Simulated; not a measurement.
`Cl[SiH2][S][GeH2][Cl]` + CH₃NH₂ → `C[NH][GeH2][Cl]` + `S[SiH2]Cl`  (ligand exchange at a Ge–S bond)

Program: an electronic-structure code. Geometries: PBE0-D4/def2-TZVP. ΔE: electronic, gas phase. CCSD(T)/CBS adds triple-zeta CCSD(T) − MP2 to the extrapolated MP2 energy (def2 sets, frozen cores). Functionals use def2-TZVPP. For Ge outer-core shells are correlated without core-valence functions, which leaves a few kJ/mol of doubt a bond. Scalar relativity is left out up to krypton. Each species was taken in one conformer, which may not be the lowest.

```json
{"level": "r2SCAN-D4", "ΔE (eV)": "0.39"}
{"level": "ωB97X-V", "ΔE (eV)": "0.35"}
{"level": "PBE0", "ΔE (eV)": "0.39"}
{"level": "HF/def2-QZVPP", "ΔE (eV)": "0.28"}
```

What does CCSD(T)/CBS give? (An estimate is asked.)

The program gave: +0.37 eV. The listed levels differ from it by 0.02, -0.02, 0.02, -0.09 eV.

Largest T1 diagnostic among the species: 0.010.

In def2-TZVPP, CCSD(T) changes the Hartree–Fock value by +0.05 eV (the triples alone add +0.02 eV) and MP2 changes it by +0.08 eV. The D4 term adds +0.09 eV with B3LYP and +0.05 eV with PBE0; it sums over pairs of atoms, weighted by their polarisabilities, and B3LYP, whose exchange is more repulsive, gets the larger term.

B3LYP here is the variant with VWN-RPA as its local correlation; programs differ in this.

CCSD(T)/CBS has its own doubt, a few kJ/mol and more with outer-core shells, so smaller differences from it don't rank the levels.

Wall times of runs on species here (6 to 10 atoms): PBE0-D4/def2-TZVPP single point (4 runs), 1.1 to 15 s each on 2 to 4 threads, plus one NVIDIA H100 GPU for one of the runs; PBE0-D4/def2-TZVP vibrational analysis (3 runs), 25 s to 1.8 min each on 2 to 4 threads. They ran on AMD EPYC 7R13 or Intel Xeon at 2.8 GHz (where recorded). Some hosts and some GPUs were shared, and the program was a development build.
